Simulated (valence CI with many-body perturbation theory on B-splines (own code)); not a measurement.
# Rg XCVII: what each term of the Hamiltonian does

Calculated by valence CI with perturbative core correlation (CI+MBPT): five valence electrons over a frozen Dirac-Fock core [Ne], radial functions for each j: 9 s, 9 p, 8 d, 6 f, 3 g, 1 h, with the one-electron correlation potential Σ1 (screened to all orders), the two-electron term Σ2, the three-electron term Σ3, Breit, model QED; selected single and double excitations, second order for the rest (own B-spline code, finite nucleus).

No measured spectrum was set against this ion. As an estimate, large intervals hold to a few tenths of a per cent, small ones and those within an open d or f shell to about a per cent. Among the levels kept, up to 620 cm⁻¹ of a level comes from second order outside the variational space, and about a tenth of that is noise between levels of different J, which matters for small intervals. The start configuration was taken from a lighter ion of the sequence.

Each rung adds one term. CI alone is the Dirac-Coulomb CI over the frozen core; QED comes last and gives the full result, which names the levels. Energies are above (3s^2 3p1/2^2 3p3/2) J=3/2 on the same rung, in eV.

Levels are named by their leading jj configuration (3d3/2^4 stands for four electrons in 3d with j = 3/2), which in mixed levels can hold well under half, so a name can repeat and another be missing. Letters in brackets count levels of one name in rising energy.

| Level | CI alone |
| --- | --- |
| (3s^2 3p1/2^2 3d3/2) J=3/2 | 398.2 |
| (3s^2 3p1/2^2 3d5/2) J=5/2 | 953.2 |
| (3s^2 3p1/2 3p3/2^2) J=3/2 | 2840.1 |
| (3s^2 3p1/2 3p3/2^2) J=5/2 | 2858.5 |
| (3s^2 3p1/2 3p3/2^2) J=1/2 | 2883.0 |
| (3s 3p1/2^2 3p3/2^2) J=5/2 | 3177.9 |
| (3s^2 3p1/2 3p3/2 3d3/2) J=3/2 [a] | 3213.1 |
| (3s^2 3p1/2 3p3/2 3d3/2) J=5/2 [a] | 3231.3 |
| (3s^2 3p1/2 3p3/2 3d3/2) J=1/2 [a] | 3223.9 |
| (3s^2 3p1/2 3p3/2 3d3/2) J=1/2 [b] | 3237.7 |
| (3s^2 3p1/2 3p3/2 3d3/2) J=3/2 [b] | 3241.0 |
| (3s^2 3p1/2 3p3/2 3d3/2) J=7/2 | 3251.5 |
| (3s^2 3p1/2 3p3/2 3d3/2) J=5/2 [b] | 3308.9 |
| (3s^2 3p1/2 3p3/2 3d3/2) J=1/2 [c] | 3331.8 |
| (3s^2 3p1/2 3p3/2 3d3/2) J=3/2 [c] | 3340.5 |
| (3s 3p1/2^2 3p3/2 3d3/2) J=5/2 [a] | 3569.3 |

Question: What do these energies become with core correlation, Breit and QED?

Answer: (3s^2 3p1/2^2 3d3/2) J=3/2 391.3 (-6.83); (3s^2 3p1/2^2 3d5/2) J=5/2 937.3 (-15.85); (3s^2 3p1/2 3p3/2^2) J=3/2 2809.4 (-30.69); (3s^2 3p1/2 3p3/2^2) J=5/2 2825.4 (-33.17); (3s^2 3p1/2 3p3/2^2) J=1/2 2853.1 (-29.96); (3s 3p1/2^2 3p3/2^2) J=5/2 3146.5 (-31.39); (3s^2 3p1/2 3p3/2 3d3/2) J=3/2 [a] 3179.2 (-33.85); (3s^2 3p1/2 3p3/2 3d3/2) J=5/2 [a] 3191.0 (-40.27); (3s^2 3p1/2 3p3/2 3d3/2) J=1/2 [a] 3192.8 (-31.12); (3s^2 3p1/2 3p3/2 3d3/2) J=1/2 [b] 3201.9 (-35.84); (3s^2 3p1/2 3p3/2 3d3/2) J=3/2 [b] 3203.6 (-37.42); (3s^2 3p1/2 3p3/2 3d3/2) J=7/2 3208.6 (-42.99); (3s^2 3p1/2 3p3/2 3d3/2) J=5/2 [b] 3269.1 (-39.80); (3s^2 3p1/2 3p3/2 3d3/2) J=1/2 [c] 3295.5 (-36.37); (3s^2 3p1/2 3p3/2 3d3/2) J=3/2 [c] 3303.7 (-36.82); (3s 3p1/2^2 3p3/2 3d3/2) J=5/2 [a] 3531.9 (-37.40).

Question: How does the ionisation energy move along the ladder, and which term matters most?

Answer: CI alone 15813, + Σ1 15814, + Σ2 15815, + Σ3 15814, + Breit 15796, + QED 15790 eV. The largest step is Breit, -18 eV.

The calculation behind this took 3.8 min on one thread of Intel Xeon Platinum 8259CL (Skylake/Cascade Lake). The host was shared with other jobs, which can slow a run.
